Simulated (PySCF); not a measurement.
First-order multiplets

Cartesian coordinates in Å; atom numbers follow the order of the lines, from 1:
```xyz
11

Cu    0.0131   -0.0224   -1.2804
C     0.0046   -0.0367    0.5652
N    -0.0009   -0.0346    1.7292
C    -0.0080   -0.0265    3.1358
H    -0.9159    0.4750    3.5000
H     0.8756    0.5104    3.5088
H     0.0085   -1.0587    3.5138
C     0.0261    0.0144   -3.2448
F    -1.0593   -0.5634   -3.8284
F     1.0921   -0.6176   -3.8072
F     0.0623    1.2746   -3.7611
```

PySCF 2.14.0 with density-fitted response routines calculation with geometry from PBE0-D3(BJ)/def2-SVP, NMR shieldings at B3LYP/pcSseg-1 (pcSseg-2 on Cu)/GIAO and J couplings at PBE/pcJ-1 (pcSseg-1 on Cu) (spin–dipole term only in couplings to heteroatoms); non-relativistic, no solvent model, rapidly exchanging positions averaged, single conformer.

Scale: TMS for $^{13}$C (reference shieldings calculated alike).

Spectrometer: 800 MHz for $^{1}$H. First-order analysis; couplings under 1 Hz (under 4 Hz in carbon signals) are ignored, and nearly equal couplings are merged; the smaller ones broaden or split the lines further.

(1) What pattern does C4 show in the proton-coupled $^{13}$C spectrum?

(2) What pattern does C8 show in the proton-coupled $^{13}$C spectrum?

## Answers

(1) A quartet at δ 26.1: 138.2 Hz to H5/H6/H7 (3 × $^{1}$H, 1 bond away). Lines in Hz from the centre (relative intensity): +207.3 (1), +69.1 (3), -69.1 (3), -207.3 (1). The outer lines are 414.6 Hz apart, the sum of the couplings kept, or 2.061 ppm at this field.

(2) A quartet at δ 150.7: 447.7 Hz to F9/F10/F11 (3 × $^{19}$F, 1 bond away). Lines in Hz from the centre (relative intensity): +671.5 (1), +223.8 (3), -223.8 (3), -671.5 (1). The outer lines are 1343.1 Hz apart, the sum of the couplings kept, or 6.677 ppm at this field.

Wall times with 11 atoms in the input: B3LYP/pcSseg-1 Cu:pcSseg-2 NMR shielding, 29 s; PBE/pcJ-1 Cu:pcSseg-1 indirect spin-spin coupling, 57 s. They ran on one thread of Arm Neoverse V1. Each time covers all that its run computed. The hosts were shared with other jobs.
